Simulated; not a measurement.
Results of a calculation; reference values are marked as such.
Species: the einsteinium ion Es2+. Configuration: [Rn] 5f10.5 6d0.5 (fractional occupations, a model configuration).

Code: a radial shooting solver on a logarithmic mesh with Libxc functionals. Model: scalar-relativistic Kohn-Sham, LDA (Slater exchange, Perdew-Wang correlation), spin-unpolarised, spherical densities, point nucleus.

Energy parts (eV):
| part | energy |
|---|---|
| total | -920120.11 |
| kinetic | 1123714.35 |
| electron-nucleus | -2366752.83 |
| Hartree | 337172.85 |
| exchange-correlation | -14254.49 |

Orbitals (lengths in bohr, moments of r in powers of bohr):
\begin{tabular}{lrrr}
orbital & occ. & eigenvalue (eV) & <1/r> \\ \hline
1s & 2 & -139291.6 & 141.8 \\
2s & 2 & -26818.28 & 33.43 \\
2p & 6 & -21613.66 & 26.55 \\
3s & 2 & -6937.817 & 12.21 \\
3p & 6 & -5519.392 & 10.31 \\
3d & 10 & -4435.710 & 9.472 \\
4s & 2 & -1852.097 & 5.346 \\
4p & 6 & -1390.824 & 4.590 \\
4d & 10 & -978.4309 & 4.142 \\
4f & 14 & -558.3706 & 3.805 \\
5s & 2 & -437.2428 & 2.473 \\
5p & 6 & -289.3927 & 2.099 \\
5d & 10 & -148.7167 & 1.761 \\
6s & 2 & -75.0792 & 1.047 \\
6p & 6 & -40.8467 & 0.8046 \\
5f & 10.5 & -21.4473 & 1.194 \\
6d & 0.5 & -14.1146 & 0.4884 \\
\end{tabular}

The highest occupied level is 6d at -14.115 eV. The density falls to 0.001 e/bohr^3 at r = 3.68 bohr.

Cost: the run behind this needed 0.28 s of wall time on one thread (processor not recorded).
